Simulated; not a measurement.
A set of 12 reactions (substitution), with CCSD(T)/CBS values in kJ/mol:

```csv
reaction,ΔE
`CC1CCSC1` + `NBCBr` → `CNBCBr` + `C1CCSC1`,49.3
`O/C=N/CF` + H–F → `F/C=N\CF` + H₂O,43.6
`CCOCC#N` + CH₃OH → `COCC#N` + `CCO`,-2.8
`CC[Si](N)(N)F` + `CNC` → `CCN(C)C` + `N[SiH](N)F`,47.9
`CC(F)I` + `CO[SiH2]S[SiH2]O` → `CO[SiH2]S[SiH2]OC` + `FCI`,94.5
`COC(F)[SeH]` + H₂Te → `COC(F)[TeH]` + H₂Se,-3.6
`C=C[CH2][GeH3]` + `OCF` → `C=CCOCF` + GeH₄,65.7
`CC[NH][SbH2]` + `[OH][Ti]([F])([F])[F]` → `CC[O][Ti]([F])([F])[F]` + `[NH2][SbH2]`,-4.4
`[CH3][In]([F])[I]` + `C[S][Hf]([OH])([F])[Cl]` → `C[O][Hf]([F])([Cl])[S]C` + `[F][InH][I]`,82.5
`O[SiH](O)C[SiH](Cl)Cl` + NH₃ → `NC[SiH](O)O` + `Cl[SiH2]Cl`,126.8
`F/C=C(\F)C(F)F` + `O[SiH3]` → `FC(F)O[SiH3]` + `F/C=C/F`,-3.1
`FC#[C][GeH2][SiH3]` + NH₃ → `NC#CF` + `[SiH3][GeH3]`,101.5
```

Isolated molecules relaxed with PBE0-D4/def2-TZVP; ΔE leaves out vibrations. CCSD(T)/CBS is the MP2 limit (def2-TZVPP, def2-QZVPP) plus CCSD(T) − MP2 in def2-TZVPP, frozen cores. This one scheme is used for every species. Double bonds are as drawn, so ΔE can hold a change between cis and trans. DFT in def2-TZVPP. B3LYP here is the variant with VWN-RPA as its local correlation; programs differ in this. def2 core potentials past Kr. For Br, Ge, Hf, I, In, Sb, Se, Te, Ti outer-core shells are correlated without core-valence functions, which leaves a few kJ/mol of doubt a bond. Scalar relativity is left out up to krypton. One conformer a species, not always the lowest.

Problem. Give the mean, mean absolute and largest difference (level minus CCSD(T)/CBS, kJ/mol) for: PBE-D4, PBE0-D4, B3LYP-D4, ωB97X-V, ωB97M-V, B2PLYP, PBE, r2SCAN, HF/def2-TZVPP, MP2/def2-TZVPP, HF/def2-QZVPP, HF/CBS(def2), MP2/CBS(def2), CCSD/CBS(def2). (Estimate.)

Solution. Computed: 
```csv
level,mean,mean absolute,largest
PBE-D4,-4.2,5.1,-22.8
PBE0-D4,-2.9,4.4,-20.3
B3LYP-D4,-5.6,6.6,-17.6
ωB97X-V,-5.0,6.1,-15.0
ωB97M-V,-2.5,4.1,-11.8
B2PLYP,-4.5,5.2,-9.8
PBE,-5.6,6.6,-25.1
r2SCAN,-3.0,4.4,-13.9
HF/def2-TZVPP,-9.9,12.0,-22.1
MP2/def2-TZVPP,2.8,3.3,8.3
HF/def2-QZVPP,-10.3,12.1,-23.1
HF/CBS(def2),-10.3,12.1,-23.3
MP2/CBS(def2),4.6,5.1,9.7
CCSD/CBS(def2),-0.7,1.3,-3.0
```

The largest T1 diagnostic in the set is 0.023, for `[OH][Ti]([F])([F])[F]` (customary mark 0.02).

CCSD(T)/CBS is a level of theory with its own doubt, and the functionals carry their triple-zeta basis error, so these figures describe this set and don't rank the functionals.

Wall times of runs on species here (2 to 17 atoms): PBE-D4/def2-TZVPP single point (47 runs), 0.2 to 14 s each on 2 to 4 threads, plus one NVIDIA H100 GPU for 9 of the runs; B97M-V/def2-TZVPP single point (37 runs), 0.45 to 21 s each on 2 to 4 threads, plus one NVIDIA H100 GPU for 4 of the runs; MP2/def2-QZVPP single point (39 runs), 3.3 to 40 s each on 2 to 4 threads, plus one NVIDIA H100 GPU for 10 of the runs; PBE0-D4/def2-TZVP vibrational analysis (35 runs), 0.8 s to 9.3 min each on 2 to 4 threads, plus one NVIDIA H100 GPU for 3 of the runs. They ran on various AMD EPYC, Arm Neoverse and Intel Xeon processors (where recorded). Some hosts and some GPUs were shared, so the times are rough. The program was a development build.
